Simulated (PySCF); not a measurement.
Geometry:
```tsv
atom	x (Å)	y (Å)	z (Å)
Au1	-0.019	0.013	-1.329
N2	0.004	-0.007	0.836
C3	0.023	-0.017	1.989
C4	0.044	-0.032	3.437
H5	0.265	0.975	3.819
H6	0.817	-0.728	3.792
H7	-0.934	-0.355	3.821
Si8	-0.044	0.034	-3.655
H9	1.296	0.361	-4.251
H10	-1.004	1.045	-4.215
H11	-0.447	-1.289	-4.244
```

- shieldings: GIAO KT2/pcSseg-1 (def2-TZVP on Au)
- structure optimised with PBE0-D3(BJ)/def2-SVP
- code: PySCF 2.14.0 with density-fitted response routines
- isolated molecule, one computed conformer, averaged over atoms made equivalent by symmetry, fast rotation or ring inversion, scalar relativity only through the core potential

Shifts are taken against calculated references (same method and geometry level): 13C and 1H and 29Si vs TMS; 15N against NH3.

```
     atoms  nucleus  count  δ (ppm)
        N2      15N      1    222.9
       Si8     29Si      1   -105.7
        C4      13C      1        ?
H9/H10/H11       1H      3     3.41
  H5/H6/H7       1H      3        ?
        C3      13C      1    100.3
```

Q: Estimate the values marked ?.

A: 
- C4: 1.4 ppm, carbon bonded to C, 3 H
- H5/H6/H7: 2.08 ppm, hydrogen on a carbon bonded to C

Au is described by an effective core potential, so it has no shielding of its own here; spin–orbit effects on the atoms bonded to it, which can be large, are absent, and the values of these neighbours are rough. Shifts are as computed, not scaled to solution data. Of 1211 compounds with measured shifts, 218 miss one by over three times the rms of a fit or turn the order of signals round; such compounds aren't used in these exercises. Experimental scales use liquid or dissolved standards, which lie at an offset from isolated NH3 (liquid NH3: subtract about 20 ppm). Unscaled 15N shifts of sp2 nitrogen come out 20 to 40 ppm too high even then.

The KT2/pcSseg-1 Au:def2-TZVP NMR shielding run behind this (11 atoms in its input) needed 18 s of wall time on one thread (processor not recorded).
